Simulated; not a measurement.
Isolated molecules relaxed with PBE0-D4/def2-TZVP; ΔE leaves out vibrations. CCSD(T)/CBS adds triple-zeta CCSD(T) − MP2 to the extrapolated MP2 energy (def2 sets, frozen cores). This one scheme is used for every species. DFT in def2-TZVPP. For Ge outer-core shells are correlated without core-valence functions, which leaves a few kJ/mol of doubt a bond. Scalar relativity is left out up to krypton. One conformer a species, not always the lowest.

`[CH3][GeH]([F])[CH2]F` + HCl → `[CH3][GeH]([F])[Cl]` + `CF`  (ligand exchange at a Ge–C bond)

`[CH3][GeH]([F])[CH2]F`:

Cartesian coordinates in Å:
```
C 0.129 -1.639 -0.223
Ge -0.567 0.019 0.488
F -0.134 0.064 2.182
C 0.276 1.604 -0.322
F 1.590 1.325 -0.667
H -0.173 -1.761 -1.265
H 1.218 -1.623 -0.172
H -0.248 -2.481 0.357
H -2.103 0.144 0.462
H 0.271 2.436 0.387
H -0.259 1.911 -1.226
```

HCl:

```xyz
2

Cl   -0.389    0.402    0.310
H     0.389   -0.402   -0.310
```

`[CH3][GeH]([F])[Cl]`:

Cartesian coordinates in Å:
```
C 0.618 -0.583 0.664
Ge -0.363 0.551 -0.546
F -1.361 1.600 0.410
Cl -1.717 -0.629 -1.714
H 1.225 -1.292 0.100
H 1.264 0.027 1.297
H -0.088 -1.130 1.288
H 0.423 1.457 -1.499
```

`CF`:

Z-matrix (Å, degrees):
```
C
F 1 1.376
H 1 1.092 2 109.1
H 1 1.092 2 109.1 3 -120.0
H 1 1.092 2 109.1 3 120.0
```

```csv
level,ΔE (kJ/mol),difference from CCSD(T)/CBS
r2SCAN-D4,-113.0,-3.8
PBE0-D4,-111.1,-1.9
ωB97M-V,-110.3,-1.1
PBE,-107.4,1.8
r2SCAN,-113.6,-4.4
HF/def2-TZVPP,-130.2,-21.0
CCSD(T)/def2-TZVPP,-107.6,1.6
HF/def2-QZVPP,-131.0,-21.8
SCS-MP2/def2-QZVPP,-114.9,-5.7
MP2/CBS(def2),-114.2,-5.0
CCSD(T)/CBS,-109.2,0
```

Largest T1 diagnostic among the species: 0.011.

In def2-TZVPP, CCSD(T) changes the Hartree–Fock value by +22.6 kJ/mol (the triples alone add +1.2 kJ/mol) and MP2 changes it by +17.7 kJ/mol. From PBE to PBE0 (25 % exact exchange), in def2-TZVPP and without D4, ΔE moves by −4.8 kJ/mol.

CCSD(T)/CBS has its own doubt, a few kJ/mol and more with outer-core shells, so smaller differences from it don't rank the levels.

Wall-clock times of runs on species here (2 to 11 atoms): PBE0-D4/def2-TZVPP single point (4 runs), 0.2 to 4.2 s each on 2 to 4 threads; r2SCAN-D4/def2-TZVPP single point (4 runs), 0.6 to 6.5 s each on 2 to 4 threads; wB97M-V/def2-TZVPP single point (4 runs), 0.8 to 15 s each on 2 to 4 threads; CCSD(T)/def2-QZVPP single point (2 runs), 0.95 to 16 s each on 2 threads; PBE0-D4/def2-TZVP relaxation (4 runs), 0.65 to 51 s each on 2 to 4 threads; CCSD(T)/def2-TZVPP single point (4 runs), 0.25 s to 6.8 min each on 2 to 4 threads. The processor was Arm Neoverse V1 (where recorded). Some hosts were shared with other jobs. The program was a development build.
